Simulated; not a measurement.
Harmonic frequencies (cm⁻¹) at PBE0-D4/def2-TZVP from the program: 70, 100, 153, 197, 250, 304, 349, 428, 503, 522, 705, 769, 819, 858, 882, 922, 935, 940, 945, 1578, 2184, 2204, 2216, 2225, 3625, 3726, 3902.

Each molecule was computed in one conformer, which needn't be the lowest.

(1) Which molecule is it?
A. `N[SiH](O)[SiH3]`
B. `O[SiH2]N[SiH3]`
C. `N[SiH](Cl)O[SiH3]`
D. `N[SiH2]O[SiH3]`

Results:

(1) A.

Wall-clock times of runs on species here: PBE0-D4/def2-TZVP vibrational analysis (4 runs), 54 to 83 s each. They ran on 2 to 4 threads of various AMD EPYC and Intel Xeon processors (where recorded), plus one NVIDIA H100 GPU for one of the runs. Some shared hosts and GPUs; development build.
